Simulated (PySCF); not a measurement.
Bonds: Mo1-N2 2.326 Å, Mo1-C6 1.975 Å, Mo1-C8 2.042 Å, Mo1-C10 2.042 Å, Mo1-C12 2.041 Å, Mo1-C14 2.042 Å, C6-O7 1.151 Å, C8-O9 1.146 Å, C10-O11 1.146 Å, C12-O13 1.146 Å, C14-O15 1.146 Å. N2 carries H3, H4, H5.

Geometry: PBE0-D3(BJ)/def2-SVP; GIAO shifts from PySCF 2.14, gas phase, scalar relativity only through the core potential, averaged over equivalent atoms.

At PBE0/pcSseg-1 (def2-TZVP on Mo) (242 basis functions, 2.8 min wall time on 1 thread of an AMD EPYC, shared host):
```json
{"atoms": "N2", "δ (ppm)": "-14.7"}
{"atoms": "H3/H4/H5", "δ (ppm)": "0.87"}
{"atoms": "C6", "δ (ppm)": "223.9"}
{"atoms": "C8/C10/C12/C14", "δ (ppm)": "216.1"}
{"atoms": "O7", "δ (ppm)": "423.4"}
{"atoms": "O9/O11/O13/O15", "δ (ppm)": "418.7"}
```

Scale: 15N (265.67 ppm) vs NH3; 1H (31.27 ppm), 13C (184.41 ppm) vs TMS; 17O (334.56 ppm) vs H2O (reference shieldings calculated alike).

Predict the values at wB97X-D/pcSseg-1 (def2-TZVP on Mo) on the same geometry.

Results:


```csv
atoms,δ at wB97X-D/pcSseg-1 (def2-TZVP on Mo),change
N2,-19.1,-4.4
H3/H4/H5,0.78,-0.09
C6,226.5,+2.6
C8/C10/C12/C14,218.6,+2.5
O7,423.5,+0.1
O9/O11/O13/O15,420.0,+1.3
```

δ = σ(ref) − σ, references computed at the same level: 15N (263.98 ppm) vs NH3; TMS for 1H (31.38 ppm), 13C (184.54 ppm); 17O (333.19 ppm) vs H2O.

The largest change is at N2 (nitrogen bonded to Mo, 3 H). Cost: 242 basis functions, 2.8 min wall time on 1 thread of an AMD EPYC, shared host.

Mo is described by an effective core potential, so it has no shielding of its own here; spin–orbit effects on the atoms bonded to it, which can be large, are absent, and the values of these neighbours are rough. Unscaled 17O shifts of doubly bonded oxygen tend to come out too high, by tens of ppm or more. Experimental scales use liquid or dissolved standards, which lie at an offset from isolated NH3 (liquid NH3: subtract about 20 ppm) and H2O (liquid H2O: subtract about 36 ppm).
